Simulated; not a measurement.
Species: Bk51+. Configuration: [Kr] 4d10.

All-electron calculation, scalar-relativistic Kohn-Sham, SCAN, spin-polarised, spherical densities, finite nucleus; meta-GGA in the generalised Kohn-Sham scheme; Fermi nuclear charge, rms radius 5.82 fm (estimated from 0.836 A^(1/3) + 0.57 fm). Program: a radial shooting solver on a logarithmic mesh with Libxc functionals.

Energy parts (hartree):
| part | energy |
|---|---|
| total | -30255.0651 |
| kinetic | 36739.2010 |
| electron-nucleus | -72966.2883 |
| Hartree | 6388.3678 |
| exchange-correlation | -416.3456 |

Orbitals (lengths in bohr, moments of r in powers of bohr; <r^-3> diverges for s and p1/2; r(max) is where P^2 peaks):
orbital,occ.,eigenvalue (hartree),r(max),<r^-3>,<1/r>
1s,2,-4950.369,0.007358,-,135.3
2s,2,-1020.961,0.04441,-,31.96
2p,6,-848.7760,0.03857,59730,25.86
3s,2,-330.1029,0.1258,-,11.81
3p,6,-282.4278,0.1297,15110,10.13
3d,10,-244.8648,0.1064,1589,9.312
4s,2,-145.1094,0.2711,-,5.507
4p,6,-128.1484,0.2881,4850,4.878
4d,10,-113.2258,0.2849,501.7,4.505

The highest occupied level is 4d at -3081.0 eV. For comparison, the ionisation energy in NIST's Atomic Spectra Database is 3080 eV (theoretical). In exact Kohn-Sham theory the highest level is minus the ionisation energy, but local and semilocal functionals leave it too shallow, through self-interaction and a potential that decays too fast; potentials with the right tail come closer. Summed over all electrons, <r^2> = 2.151 bohr^2, which gives a Langevin (diamagnetic) susceptibility term of -1.7 x 10^-6 cm^3/mol. The density falls to 0.001 e/bohr^3 at r = 0.85 bohr. The electron density at the nucleus is 1.053e+07 e/bohr^3 (large components only).

Beside tabulated values, note that scalar-relativistic runs lack spin-orbit coupling.

Empty levels of this run are not shown, since the potential may be unsettled where no density lies.

Run time: the run behind this needed 0.19 s on one thread (processor not recorded).
